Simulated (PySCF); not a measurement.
Ga(PH3)Et3, C6H18GaP.
Bonds: Ga1–P2, Ga1–C6, Ga1–C13, Ga1–C20, C6–C7, C13–C14, C20–C21. Hydrogens: H3, H4, H5 on P2; H8, H9 on C6; H10, H11, H12 on C7; H15, H16 on C13; H17, H18, H19 on C14; H22, H23 on C20; H24, H25, H26 on C21.

The closed-shell ground state was solved at several levels (PySCF, density fitting, gas phase). Geometry: PBE0-D3(BJ)/def2-SVP, one conformer, isolated molecule. Relativistic effects, spin–orbit coupling among them, are left out although an element past zinc is present.

```
                          level  basis functions  total energy (Eh)  HOMO (eV)  LUMO (eV)  gap (eV)  dipole (D)
B3LYP/pcSseg-1 (pcSseg-2 on Ga)              279         -2505.7555      -6.28      -0.09      6.19        2.71
                 PBE0/def2-SVPD              326         -2504.4800      -6.51      -0.07      6.44        2.66
 PBE0/pcSseg-1 (pcSseg-2 on Ga)              279         -2504.9786      -6.48       0.11      6.59        2.80
```

Problem. Estimate the row for PBE/pcSseg-1 (pcSseg-2 on Ga), a basis of 279 functions; the other rows only guide the guess.

Solution. Total energy -2504.8672 Eh, HOMO -5.30 eV, LUMO -0.77 eV, gap 4.53 eV, dipole 2.71 D.

Problem. Over all these levels, which gives the widest orbital gap and which the narrowest?

Solution. PBE0/pcSseg-1 (pcSseg-2 on Ga) (global hybrid, 25 % exact exchange) has the widest, 6.59 eV, and PBE/pcSseg-1 (pcSseg-2 on Ga) (GGA) the narrowest, 4.53 eV. The two share the basis. From the narrowest to the widest the HOMO moves by -1.18 eV and the LUMO by +0.88 eV.

Problem. In the pcSseg-1 (pcSseg-2 on Ga) basis, how does the gap go with the fixed share of exact exchange?

Solution. PBE (0 %) 4.53 eV; B3LYP (20 %) 6.19 eV; PBE0 (25 %) 6.59 eV. Each rise in the share widens the gap here.

Problem. How far do the dipole and the HOMO energy spread over the levels?

Solution. The dipole runs from 2.66 to 2.80 D (mean 2.72 D) and the HOMO from -6.51 to -5.30 eV.

Wall-clock times with 26 atoms in the input: B3LYP/pcSseg-1 Ga:pcSseg-2 NMR shielding, 78 s; PBE/pcSseg-1 Ga:pcSseg-2 NMR shielding, 1.7 min; PBE0/pcSseg-1 Ga:pcSseg-2 NMR shielding, 2 min; TDDFT PBE0/def2-SVPD, 2.5 min. They ran on 2 threads of Intel Xeon Platinum 8259CL. The times give a sense of scale, and aren't a controlled comparison. The hosts were shared with other jobs.
